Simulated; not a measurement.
Basis sets compared for SiH3(NHiPr) (C3H11NSi). Total charge 0; singlet. Geometry r2SCAN-D4/def2-SVP. The program on 4 threads of Intel Xeon on a shared host; times are rough, and most runs start from earlier orbitals.

| atom | x (Å) | y (Å) | z (Å) |
| --- | --- | --- | --- |
| C1 | 0.205 | 0.858 | -0.058 |
| C2 | -0.233 | 1.107 | 1.388 |
| C3 | -0.997 | 0.697 | -0.983 |
| N4 | 1.091 | -0.300 | -0.176 |
| Si5 | 0.621 | -1.961 | -0.377 |
| H6 | -0.382 | -2.481 | 0.616 |
| H7 | 0.037 | -2.220 | -1.730 |
| H8 | 1.880 | -2.747 | -0.223 |
| H9 | 1.975 | -0.164 | 0.308 |
| H10 | 0.770 | 1.747 | -0.401 |
| H11 | -0.830 | 0.258 | 1.762 |
| H12 | -0.843 | 2.021 | 1.473 |
| H13 | 0.641 | 1.222 | 2.049 |
| H14 | -1.616 | -0.167 | -0.681 |
| H15 | -1.641 | 1.589 | -0.942 |
| H16 | -0.677 | 0.543 | -2.024 |

Another isomer (singlet) lies 0.40 eV lower at PBE0-D4/def2-TZVP; other spin states weren't run for this one.

Binding counts from free atoms (C triplet, N quartet, Si triplet, H doublet) in the same basis, without a counterpoise term.

| level | functions | energy (Eh) | HOMO (eV) | LUMO (eV) | binding per atom (eV) | wall time |
| --- | --- | --- | --- | --- | --- | --- |
| PBE-D4/def2-SVP | 129 | -464.5852 | -5.18 | 0.16 | 3.84 | 1.1 s |
| PBE0-D4/def2-SVP | 129 | -464.6499 | -6.58 | 1.03 | 3.80 | 1.2 s |

(1) Estimate the rows for PBE-D4/def2-TZVP (with forces), PBE0-D4/def2-TZVP.

## Answers

(1) 
```tsv
level	functions	energy (Eh)	HOMO (eV)	LUMO (eV)	binding per atom (eV)	wall time
PBE-D4/def2-TZVP (with forces)	227	-464.8832	-5.37	-0.30	3.82	2.3 s
PBE0-D4/def2-TZVP	227	-464.9420	-6.71	0.54	3.78	2.8 s
```
